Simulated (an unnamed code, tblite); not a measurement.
Series GevinylX3: gap (eV) at several levels, gas phase, relaxed structures; the unnamed code, xTB through tblite. The structures are stationary points that may keep the symmetry of their start.

```csv
species,state,geometry,GFN1-xTB,PBE-D4/def2-SVP,PBE-D4/def2-TZVP,B3LYP-D4/6-31G,PBE0-D4/def2-SVP,PBE0-D4/def2-TZVP
Ge(vinyl)F3 (C2H3F3Ge),singlet,PBE0-D4/def2-SVP,4.92,5.58,5.52,7.40,7.80,7.71
Ge(vinyl)(NHMe)3 (C5H15GeN3),singlet,r2SCAN-D4/def2-SVP,2.97,3.42,3.43,5.39,5.82,5.76
Ge(vinyl)(OEt)3 (C8H18GeO3),singlet,r2SCAN-D4/def2-SVP,4.56,4.49,4.47,6.67,7.10,7.03
Ge(vinyl)(NMe2)3 (C8H21GeN3),singlet,PBE-D4/def2-SVP,2.50,3.25,3.21,5.21,5.61,5.52
```

Over the 4 species that have every level, the mean is 3.73 at GFN1-xTB, 4.19 at PBE-D4/def2-SVP, 4.16 at PBE-D4/def2-TZVP, 6.17 at B3LYP-D4/6-31G, 6.58 at PBE0-D4/def2-SVP, 6.51 at PBE0-D4/def2-TZVP. Orbital gaps grow with the share of exact exchange and aren't one observable across functionals.

The unnamed code was a development build.
